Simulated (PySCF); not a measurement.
Ranking problems on computed properties.

Each SMILES stands for a single optimised conformer of the isolated species, non-relativistic unless stated; the electronic structure was computed with PySCF and density fitting.

The conformers computed, where there is a choice (atom-mapped SMILES and torsion angles):
- `[SiH3:1][NH:2][CH:3]1[CH2:4][CH2:5]1`: Si1–N2–C3–C4 -137°
- `[CH3:1][NH2+:2][CH:3]1[CH2:4][CH2:5][CH2:6]1`: C1–N2–C3–C4 -68°
- `[CH3:1][O:2][c:3]1[cH:4][cH:5][cH:6][c:7]2[c:8]1[CH2:9][CH2:10]2`: C1–O2–C3–C4 0°
- `[CH2:1]=[CH:2][CH2:3][O:4][c:5]1[cH:6][cH:7][cH:8][cH:9][cH:10]1`: C1–C2–C3–O4 128°, C2–C3–O4–C5 79°, C3–O4–C5–C6 2°
- `[CH2:1]=[C:2]([C:3]([F:4])([F:5])[F:6])[S:7]([CH3:8])(=[O:9])=[O:10]`: C1–C2–C3–F4 -12°, C1–C2–S7–C8 113°
- `[CH2:1]=[C:2]([Cl:3])[CH2:4][Cl:5]`: C1–C2–C4–Cl5 0°
- `[CH2:1]=[CH:2][P:3]([CH:4]=[CH2:5])[C:6]([CH3:7])([CH3:8])[CH3:9]`: C1–C2–P3–C4 25°, C2–P3–C4–C5 -142°, C2–P3–C6–C7 69°

Question: Rank by lowest triplet excitation (Tamm–Dancoff), lowest first (TDA CAM-B3LYP/def2-SVPD at PBE0-D3(BJ)/def2-SVP geometries).
A. `Cn1nccn1`
B. `[H]B([H])C=C`
C. `C[NH2+]C1CCC1`
D. `[SiH3]NC1CC1`

Answer: B (3.56 eV), A (4.90 eV), D (5.93 eV), C (8.41 eV).

By how much do the two ends of that ranking differ?

By 4.85 eV, between `C[NH2+]C1CCC1` and `[H]B([H])C=C`.

Question: Rank by dipole moment, highest first (CAM-B3LYP/def2-SVPD at PBE0-D3(BJ)/def2-SVP geometries).
A. `[SiH3]NC1CC1`
B. `c12c(c(ccc2)OC)CC1`
C. `FC(C(S(=O)(=O)C)=C)(F)F`
D. `Cn1nccn1`
E. `C=CCOc1ccccc1`
F. `ClC(CCl)=C`

Answer: C (4.07 D), E (1.28 D), A (1.04 D), B (0.88 D), D (0.42 D), F (0.25 D).

Question: Rank by HOMO energy, highest first (CAM-B3LYP/def2-SVPD at PBE0-D3(BJ)/def2-SVP geometries).
A. `C=C(C(F)(F)F)S(C)(=O)=O`
B. `C=CP(C=C)C(C)(C)C`
C. `C[NH2+]C1CCC1`
D. `Cn1nccn1`
E. `[SiH3]NC1CC1`

Answer: B (-7.51 eV), E (-8.25 eV), D (-8.94 eV), A (-10.30 eV), C (-14.86 eV).

Question: Rank by HOMO–LUMO gap, highest first (CAM-B3LYP/def2-SVPD at PBE0-D3(BJ)/def2-SVP geometries).
A. `C=CP(C=C)C(C)(C)C`
B. `C=C(C(F)(F)F)S(C)(=O)=O`
C. `Cn1nccn1`
D. `[H]B([H])C=C`

Answer: C (9.90 eV), B (9.49 eV), D (8.81 eV), A (8.20 eV).

By how much do the two ends of that ranking differ?

By 1.70 eV, between `Cn1nccn1` and `C=CP(C=C)C(C)(C)C`.

Question: Rank by electronic spatial extent ⟨r²⟩ about the centre of nuclear charge, lowest first (CAM-B3LYP/def2-SVPD at PBE0-D3(BJ)/def2-SVP geometries).
A. `C=CCOc1ccccc1`
B. `[H]B([H])C=C`
C. `C=CP(C=C)C(C)(C)C`
D. `C=C(C(F)(F)F)S(C)(=O)=O`
E. `C=C(Cl)CCl`
F. `Cn1nccn1`
G. `[SiH3]NC1CC1`

Answer: B (186 bohr²), F (459 bohr²), G (675 bohr²), E (820 bohr²), D (1471 bohr²), C (1559 bohr²), A (1778 bohr²).

Question: Rank by vertical ionisation energy, highest first (ΔSCF CAM-B3LYP/def2-SVPD at PBE0-D3(BJ)/def2-SVP geometries).
A. `C=C(Cl)CCl`
B. `C=CP(C=C)C(C)(C)C`
C. `C=CCOC1=CC=CC=C1`
D. `C=C(C(F)(F)F)S(C)(=O)=O`
E. `C[NH2+]C1CCC1`
F. `[SiH3]NC1CC1`
G. `Cn1nccn1`

Answer: E (15.80 eV), D (11.08 eV), A (9.96 eV), G (9.80 eV), F (8.99 eV), C (8.24 eV), B (8.07 eV).

By how much do the two ends of that ranking differ?

By 7.73 eV, between `C[NH2+]C1CCC1` and `C=CP(C=C)C(C)(C)C`.

Time and hardware: 9 timed runs behind this (TDDFT CAM-B3LYP/def2-SVPD; inputs of 8 to 24 atoms) took 6.9 s to 7.6 min of wall time each (median 3.7 min), on one thread of various Arm Neoverse and Intel Xeon processors (where recorded). Some hosts were shared with other jobs.
